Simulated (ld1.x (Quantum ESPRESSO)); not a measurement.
## PBE RRKJ dataset for Dy, fully relativistic all-electron reference.

dysprosium (Dy), norm-conserving RRKJ (Kleinman–Bylander form), made with ld1.x (Quantum ESPRESSO) 7.5 (PBE, fully relativistic). Core [Xe], reference 4f9.5 5d0.5 6s2 6p0. Waves: 6s (bound): rc 2.75 bohr; 6p (bound, empty): rc 3.40 bohr; 4f (bound): rc 1.35 bohr; 5d (bound): rc 3.10 bohr. Local part: the d channel. Core correction: Bessel-smoothed model core, default radius (core density twice the valence density).

Open shells are filled in proportion to 2j + 1 (rel_dist='average').

Problem. Is a potential produced?

Solution. No. ld1.x (Quantum ESPRESSO) 7.5 stopped with "compute_chi: n is too large": the Bessel-function wave could not be built (negative determinant in compute_phi), and the routine for χ then failed on it.

The run behind this lasted 0.91 s of wall time on one thread (processor not recorded).
